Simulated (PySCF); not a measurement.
## Finite-field polarisability of As⁺ (arsenic, charge +1)

[Ar] 3d10 4s2 4p2, high-spin 3P determinant. Computed with PySCF 2.14 in dyall-av2z (16s12p8d, 92 functions), with no relativity, point nucleus. Frozen: [Ar] 3d10. Energy changes in a uniform field (μhartree):

```csv
axis,F (au),HF,MP2,CCSD,CCSD(T)
x,0.0035,-102.512,-99.120,-97.660,-97.731
x,0.007,-410.065,-396.501,-390.662,-390.948
y,0.0033,-99.036,-96.341,-95.080,-95.153
y,0.0066,-396.255,-385.483,-380.439,-380.735
```

By symmetry the remaining axis equals y.

Task: Derive α along x at CCSD(T) from the two fields.

Result: With ΔE = −αF²/2 − γF⁴/24, α = −(16 ΔE(F) − ΔE(2F))/(6F²) = 15.96 bohr³.

Task: And the mean polarisability at each level?

Result: The components xx, yy, zz at CCSD(T) are 15.96, 17.47, 17.47, the third axis being equal by symmetry to one of the two computed. Means: HF 17.70, MP2 17.19, CCSD 16.95, CCSD(T) 16.97 bohr³.

A double-zeta set is small for polarisabilities.
